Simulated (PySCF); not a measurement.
C8H14OP (charge +1).
Bonds: C1–C2 (double), C2–C3, C3–P4, P4–C5, C5–C6, C6–C7, C7–O8 (double), C7–C9, C9–C10, P4–C10. Hydrogens: H11, H12 on C1; H13 on C2; H14, H15 on C3; H16 on P4; H17, H18 on C5; H19, H20 on C6; H21, H22 on C9; H23, H24 on C10.

NICS is the negative of the GIAO shielding at a point without a nucleus: at the ring centre (0) and 1 Å above and below it (1); zz is the component along the ring normal. Level: GIAO PBE0/pcSseg-1 (PySCF, non-relativistic, gas phase) on the GFN2-xTB geometry, one conformer.

Ring bond lengths (Å), with Mayer bond orders in brackets: P4–C5 1.811 (0.99), C5–C6 1.535 (1.01), C6–C7 1.525 (0.95), C7–C9 1.525 (0.95), C9–C10 1.535 (1.01), C10–P4 1.814 (0.99).

Task: What do the NICS probes read (ppm)?

Result: 
| ring | type | NICS(0) | NICS(1), two faces | NICS(1)zz, two faces | rms pucker (Å) | centre to ring atoms, mean (Å) |
| --- | --- | --- | --- | --- | --- | --- |
| P4–C5–C6–C7–C9–C10 | 6-membered ring with P; formal bonds all single | -0.7 | -2.5 / -0.5 | 2.2 / 6.5 | 0.26 | 1.56 |

Task: What can be read from them?

Result: 
- P4–C5–C6–C7–C9–C10: mean NICS(1)zz 4.3 ppm, deshielded. P4, C5, C6, C9, C10 have four or more neighbours, so the value isn't read as a sign of a π ring current. The two faces differ by 4.3 ppm, so no symmetry operation interchanges them.

Task: List the ring angles and the Hirshfeld charges of the ring atoms.

Result: 
- P4–C5–C6–C7–C9–C10: P4 106.4° (+0.467 e), C5 109.5° (-0.078 e), C6 110.6° (-0.064 e), C7 114.1° (+0.174 e), C9 110.8° (-0.064 e), C10 109.4° (-0.076 e); sum 660.9° against 720° for a flat convex ring.

Task: What are the shieldings of the ring atoms and their hydrogens in the same run (means over atoms taken as equivalent)?

Result: 
```
   atoms                     environment  σ isotropic (ppm)  principal values of the symmetric part, first atom (ppm)
      P4          phosphonium phosphorus              339.4                                       321.5, 332.9, 363.9
 C5 (×2)  sp3 carbon bound to phosphorus              163.9                                       151.1, 166.6, 176.4
 C6 (×2)   sp3 carbon next to a carbonyl              148.0                                       130.4, 139.4, 173.8
      C7          ketone carbonyl carbon              -15.3                                      -110.1, -40.6, 104.8
     H16                    P–H hydrogen              26.23                                          22.9, 24.2, 31.6
H17 (×2)              methylene hydrogen              29.15                                          24.6, 28.6, 34.7
H18 (×2)              methylene hydrogen              28.71                                          22.4, 28.2, 35.3
H19 (×2)              methylene hydrogen              28.61                                          24.5, 26.4, 35.0
H20 (×2)              methylene hydrogen              28.99                                          26.0, 27.7, 33.4
```

The PBE0/pcSseg-1 NMR shielding run behind this (24 atoms in its input) took 4.2 min of wall time on one thread (processor not recorded).
